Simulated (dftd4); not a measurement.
C₅H₁₅N₂Si, charge -1, singlet, geometry from GFN2-xTB (a state made from the parent by changing its charge); dftd4 with D4 for tpssh.

The dftd4 input:
```
$ dftd4 mol.xyz --func tpssh --charge -1 --json dftd4.json --noedisp

# file mol.xyz
23

C      2.29618440    -1.76606014    -0.47763372
N      0.91914744    -1.41160923    -0.34858901
Si     0.36712297     0.10767999    -0.00712792
C      0.96323174     1.60038230    -1.08888956
C      0.64355278     0.83646948     1.78734513
N     -1.38004612     0.07099562    -0.26720564
C     -2.13866191     1.23304123     0.05475740
C     -2.04811734    -1.12876322     0.11965152
H      2.36682378    -2.78863450    -0.87933118
H      2.87310816    -1.11234416    -1.15891742
H      2.84506939    -1.76258222     0.48383413
H      2.02839579     1.47636324    -1.27434198
H      0.83170217     2.58144812    -0.63537066
H      0.46877905     1.60895134    -2.05679259
H      1.70425429     0.94893872     2.00778353
H      0.23421134     0.15389324     2.53105988
H      0.17454430     1.80750688     1.94527015
H     -2.34818346     1.33069090     1.13959641
H     -1.60315891     2.12202650    -0.26908459
H     -3.11537615     1.21085083    -0.45706184
H     -2.29316955    -1.14988648     1.19928929
H     -2.99394630    -1.24538605    -0.43303819
H     -1.38362305    -1.95547870    -0.10392647
```

What the program printed (banner, timings and long lists left out):

```
                    ____  _____ _____     ____  _  _
      -------------|  _ \|  ___|_   _|---|  _ \| || |------------
     |             | | | | |_    | | ___ | | | | || |_           |
     |             | |_| |  _|   | ||___|| |_| |__   _|          |
     |             |____/|_|     |_|     |____/   |_|            |
     |             ===================================           |
     |            E. Caldeweyher, S. Ehlert & S. Grimme          |
     |          Mulliken Center for Theoretical Chemistry        |
     |                    University of Bonn                     |
      -----------------------------------------------------------

Rational (Becke-Johnson) damping: tpssh-D4-ATM
---------------------
  s6         1.0000
  s8         1.8590
  s9         1.0000
  a1         0.4429
  a2         4.6023
 alp        16.0000
--------------------

Dispersion energy:      -2.9617014763015E-02 Eh

[Info] JSON dump of results written to 'dftd4.json'
```
